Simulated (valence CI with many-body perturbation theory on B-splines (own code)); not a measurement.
# Fr³⁶⁺: calculated level list

Level of theory: configuration interaction combined with many-body perturbation theory (CI+MBPT): five valence electrons over a frozen Dirac-Fock core [Kr] 4d10, a basis of 7 s, 7 p, 7 d, 7 f, 4 g, 2 h functions for each j, with the one-electron correlation potential Σ1 (screened to all orders), the two-electron term Σ2, the three-electron term Σ3, Breit, model QED; selected single and double excitations, second order for the rest, scaled by the run's own slope (own B-spline code, finite nucleus).

No measured spectrum was set against this ion. As an estimate, large intervals hold to a few tenths of a per cent, small ones and those within an open d or f shell to about a per cent. Core correlation moves these levels by up to 7600 cm⁻¹, and in measured spectra 5 to 20 % of such shifts remained as error; rates that hang on mixing are uncertain with them. Among the levels kept, up to 650 cm⁻¹ of a level comes from second order outside the variational space, and about a tenth of that is noise between levels of different J, which matters for small intervals. Only levels of the ground parity were solved; by the run's estimate the other parity begins above the list, which can be wrong where configurations are misplaced.

Levels 1 to 45 of 50, with energies above the lowest level, (4f5/2^5) J=5/2. "Leading %" is the weight of the configuration and term that name the level; weights of strongly mixed levels are sums over their largest components and can fall short. In the jj column 3d3/2^4 stands for four electrons in 3d with j = 3/2.

```
No.  Configuration  Term     J  E (cm⁻¹)  Leading %              Leading jj  Second component
  1            4f5   4G°   5/2       0.0         36          4f5/2^5 (85 %)      31 % 4f5 6H°
  2            4f5   6H°   7/2     50117         57    4f5/2^4 4f7/2 (88 %)      30 % 4f5 4G°
  3            4f5   6H°   5/2     61925         30    4f5/2^4 4f7/2 (80 %)      19 % 4f5 6F°
  4            4f5   6F°   3/2     67013         44    4f5/2^4 4f7/2 (91 %)      32 % 4f5 4F°
  5            4f5   6F°   1/2     74951         57    4f5/2^4 4f7/2 (78 %)      29 % 4f5 4D°
  6            4f5   6H°   9/2     79403         56    4f5/2^4 4f7/2 (59 %)      12 % 4f5 4G°
  7            4f5   2L°  15/2     89714         24    4f5/2^4 4f7/2 (94 %)      21 % 4f5 4M°
  8            4f5   6H°  11/2     93571         36    4f5/2^4 4f7/2 (68 %)      23 % 4f5 4I°
  9            4f5   6F°   7/2     96736         39    4f5/2^4 4f7/2 (54 %)      20 % 4f5 4F°
 10            4f5   4I°  13/2     99965         25    4f5/2^4 4f7/2 (74 %)      19 % 4f5 6H°
 11            4f5   6F°   9/2    115480         29    4f5/2^4 4f7/2 (59 %)      16 % 4f5 4G°
 12            4f5   6F°   5/2    127640         45  4f5/2^3 4f7/2^2 (63 %)      12 % 4f5 4P°
 13            4f5   4G°  11/2    133030         27    4f5/2^4 4f7/2 (49 %)      20 % 4f5 6F°
 14            4f5   4I°   9/2    138120         37  4f5/2^3 4f7/2^2 (75 %)      18 % 4f5 2H°
 15            4f5   6H°   5/2    139210         18  4f5/2^3 4f7/2^2 (66 %)      18 % 4f5 4P°
 16            4f5   4M°  15/2    140970         33  4f5/2^3 4f7/2^2 (88 %)      29 % 4f5 6H°
 17            4f5   4F°   3/2    142700         53  4f5/2^3 4f7/2^2 (86 %)      32 % 4f5 6F°
 18            4f5   4K°  11/2    145070         36  4f5/2^3 4f7/2^2 (65 %)      22 % 4f5 6H°
 19            4f5   6H°  13/2    146210         39  4f5/2^3 4f7/2^2 (69 %)      38 % 4f5 4L°
 20            4f5   6P°   3/2    153440         37    4f5/2^4 4f7/2 (58 %)      32 % 4f5 4P°
 21            4f5   2P°   1/2    154130         62  4f5/2^3 4f7/2^2 (76 %)      29 % 4f5 6F°
 22            4f5   4M°  17/2    157670         57  4f5/2^3 4f7/2^2 (98 %)      19 % 4f5 4L°
 23            4f5   4H°   7/2    158820         34  4f5/2^3 4f7/2^2 (73 %)      25 % 4f5 6F°
 24            4f5   4G°   7/2    165200         32  4f5/2^3 4f7/2^2 (64 %)      28 % 4f5 2G°
 25            4f5   4I°   9/2    173910         28  4f5/2^3 4f7/2^2 (51 %)      26 % 4f5 6F°
 26            4f5   4L°  15/2    174750         52  4f5/2^3 4f7/2^2 (91 %)      24 % 4f5 4K°
 27            4f5   4G°   9/2    174910         32  4f5/2^3 4f7/2^2 (86 %)      30 % 4f5 4H°
 28            4f5   4M°  19/2    177260         42  4f5/2^3 4f7/2^2 (87 %)      28 % 4f5 2N°
 29            4f5   4H°  11/2    180850         26  4f5/2^3 4f7/2^2 (78 %)      21 % 4f5 4I°
 30            4f5   2N°  21/2    181900         45  4f5/2^3 4f7/2^2 (93 %)      32 % 4f5 4M°
 31            4f5   2D°   5/2    181920         24  4f5/2^3 4f7/2^2 (45 %)      21 % 4f5 2F°
 32            4f5   4K°  13/2    184510         56  4f5/2^3 4f7/2^2 (88 %)      28 % 4f5 2K°
 33            4f5   2M°  17/2    185100         45  4f5/2^3 4f7/2^2 (94 %)      28 % 4f5 2L°
 34            4f5   4P°   3/2    188310         30  4f5/2^3 4f7/2^2 (59 %)      19 % 4f5 2D°
 35            4f5   4I°  13/2    188950         33  4f5/2^3 4f7/2^2 (90 %)      25 % 4f5 2K°
 36            4f5   4F°   5/2    189250         47  4f5/2^3 4f7/2^2 (74 %)      27 % 4f5 4G°
 37            4f5   4D°   7/2    191200         32  4f5/2^3 4f7/2^2 (65 %)      30 % 4f5 6P°
 38            4f5   4F°   9/2    197260         26  4f5/2^3 4f7/2^2 (77 %)      18 % 4f5 2G°
 39            4f5   2I°  11/2    199500         27  4f5/2^3 4f7/2^2 (44 %)      22 % 4f5 4K°
 40            4f5   2K°  15/2    201670         29  4f5/2^3 4f7/2^2 (56 %)      23 % 4f5 6H°
 41            4f5   4G°   5/2    204460         33  4f5/2^3 4f7/2^2 (79 %)      31 % 4f5 6P°
 42            4f5   4G°   7/2    209180         39  4f5/2^3 4f7/2^2 (70 %)      18 % 4f5 4H°
 43            4f5   4I°  11/2    210530         32  4f5/2^3 4f7/2^2 (49 %)      28 % 4f5 2H°
 44            4f5   2D°   3/2    213590         22  4f5/2^3 4f7/2^2 (86 %)      21 % 4f5 2P°
 45            4f5   4I°  11/2    214540         33  4f5/2^3 4f7/2^2 (60 %)      23 % 4f5 2I°
```

Where two levels of one J and parity lie close, their mixing, g and order are uncertain.

The ionisation energy to 4f4 5I_4 of the next ion comes out as 1516 eV (NIST: 1530 ± 80 eV (theoretical)). All 50 levels together are meant to be complete up to 223740 cm⁻¹.

The run behind this took 9.8 min (wall time) on one thread of Intel Xeon at 2.3 GHz. The host was shared, so the time is rough.
